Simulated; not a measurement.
Starting geometry of a relaxation: C3H9SeSi (intended: SMILES C[Si](C)(C)[Se]), bond Si2-Se5 stretched by 0.5 A.

```xyz
14

C     -0.4767     1.6781    -0.5328
Si     0.0899     0.0909     0.3592
C      1.6457    -0.6362    -0.4693
C     -1.3177    -1.1939     0.4161
Se     0.7573     0.7724     2.9978
H     -0.6489     1.4892    -1.5882
H     -1.3996     2.0577    -0.1046
H      0.2730     2.4595    -0.4492
H      2.1062    -1.3901     0.1629
H      1.3996    -1.1002    -1.4202
H      2.3857     0.1380    -0.6523
H     -1.7238    -1.3644    -0.5757
H     -2.1276    -0.8569     1.0547
H     -0.9629    -2.1447     0.8014
```
Charge 0, spin multiplicity 2.

Task: Does this structure survive relaxation with B3LYP (VWN5)/def2-TZVP, unrestricted as run, and what comes out?

Result: After 9 energy evaluations the energy has fallen by 18.0 kcal/mol and the intended bonds are there. Against the start: Newly counted as bonds: Si2–Se5 (2.81 → 2.31 Å). The end point (Cs): minimum.

Final geometry:
```xyz
14

C     -0.4874     1.6519    -0.4974
Si     0.0925     0.1085     0.4048
C      1.6375    -0.5987    -0.4098
C     -1.2836    -1.1711     0.4408
Se     0.7373     0.6446     2.5585
H     -0.7865     1.4052    -1.5208
H     -1.3477     2.1036     0.0013
H      0.3043     2.4018    -0.5433
H      1.9936    -1.4906     0.1085
H      1.4028    -0.8787    -1.4415
H      2.4489     0.1306    -0.4347
H     -1.5824    -1.4380    -0.5776
H     -2.1668    -0.7899     0.9581
H     -0.9625    -2.0800     0.9527
```

At the end point <S²> = 0.75. Bonds are judged by distance (1.2 times the sum of covalent radii, 1.32 for bridging hydrogen, 1.5 where pieces are held stiffly; atoms across a flat four-ring of two O, N, S or halogen bridges, and doubly bridged s-block atoms, are not joined).
